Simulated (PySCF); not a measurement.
Heteronuclear NMR

Molfile (atoms numbered from 1):
```
C10H8O
     RDKit          3D

 19 20  0  0  0  0  0  0  0  0999 V2000
   -3.0207    0.6461   -0.2817 C   0  0  0  0  0  0  0  0  0  0  0  0
   -2.4188    0.7055    0.9648 C   0  0  0  0  0  0  0  0  0  0  0  0
   -1.0749    0.4196    1.1031 C   0  0  0  0  0  0  0  0  0  0  0  0
   -0.3074    0.0693   -0.0093 C   0  0  0  0  0  0  0  0  0  0  0  0
    1.1033   -0.2291    0.1443 C   0  0  0  0  0  0  0  0  0  0  0  0
    2.0636   -0.5909   -0.7692 C   0  0  0  0  0  0  0  0  0  0  0  0
    3.2649   -0.7517   -0.0451 C   0  0  0  0  0  0  0  0  0  0  0  0
    2.9567   -0.4789    1.2524 C   0  0  0  0  0  0  0  0  0  0  0  0
    1.6602   -0.1637    1.3775 O   0  0  0  0  0  0  0  0  0  0  0  0
   -0.9224    0.0124   -1.2612 C   0  0  0  0  0  0  0  0  0  0  0  0
   -2.2672    0.2988   -1.3917 C   0  0  0  0  0  0  0  0  0  0  0  0
   -4.0719    0.8696   -0.3885 H   0  0  0  0  0  0  0  0  0  0  0  0
   -3.0019    0.9758    1.8332 H   0  0  0  0  0  0  0  0  0  0  0  0
   -0.6036    0.4645    2.0733 H   0  0  0  0  0  0  0  0  0  0  0  0
    1.9350   -0.7267   -1.8231 H   0  0  0  0  0  0  0  0  0  0  0  0
    4.2222   -1.0304   -0.4361 H   0  0  0  0  0  0  0  0  0  0  0  0
    3.5495   -0.4752    2.1457 H   0  0  0  0  0  0  0  0  0  0  0  0
   -0.3429   -0.2565   -2.1306 H   0  0  0  0  0  0  0  0  0  0  0  0
   -2.7336    0.2507   -2.3651 H   0  0  0  0  0  0  0  0  0  0  0  0
  1  2  2  0
  2  3  1  0
  3  4  2  0
  4  5  1  0
  5  6  2  0
  6  7  1  0
  7  8  2  0
  8  9  1  0
  4 10  1  0
 10 11  2  0
 11  1  1  0
  9  5  1  0
  1 12  1  0
  2 13  1  0
  3 14  1  0
  6 15  1  0
  7 16  1  0
  8 17  1  0
 10 18  1  0
 11 19  1  0
M  END
```

Computational details: PBE0/pcSseg-1 with gauge-including orbitals, GFN2-xTB geometry, in PySCF 2.14.0 with density-fitted response routines (one averaged value for each set of equivalent atoms, relativity neglected, one computed conformer, in vacuum).

**Question.** Where does $^{17}$O resonate?

**Answer.** 
```json
{"atoms": "O9", "environment": "aromatic ring oxygen", "σ (ppm)": "43.7", "δ (ppm)": "226.9"}
```

Shieldings were converted by a linear fit to measured shifts: $^{17}$O (scatter 10.7 ppm rms, 12.2 ppm with the 3 outliers that the fit left out vs liquid water, solution or neat liquid). Occasional misses reach two or three times the rms, and more in compound classes unlike the fitted ones.

On a 400 MHz spectrometer $^{17}$O resonates near 54.2 MHz, so 1 ppm is 54.2 Hz.

Cost: the PBE0/pcSseg-1 NMR shielding run behind this (19 atoms in its input) took 46 s on one thread (processor not recorded).
